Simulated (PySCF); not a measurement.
## Electron correlation in Rn²⁺ (radon, charge +2)

[Xe] 4f14 5d10 6s2 6p4, high-spin 3P determinant. All numbers are calculated (PySCF 2.14, the spin-free X2C one-electron Hamiltonian (Gaussian nucleus), in aug-cc-pVTZ-DK3). Frozen: [Xe] 4f14 5d10; 6 electrons correlated.

```csv
level,correlation energy (mhartree)
CCSD,-91.09
(T),-1.93
CCSD(T),-93.02
```

Diagnostics: T1 = 0.0053, D1 = 0.0144, largest double amplitude 0.029.

Task: Is a single reference adequate?

Result: Yes, within this model without spin-orbit coupling: T1 lies below 0.03 and no double amplitude reaches 0.07.

Spin-orbit coupling is strong in this species, so the high-spin LS determinant is a model state.
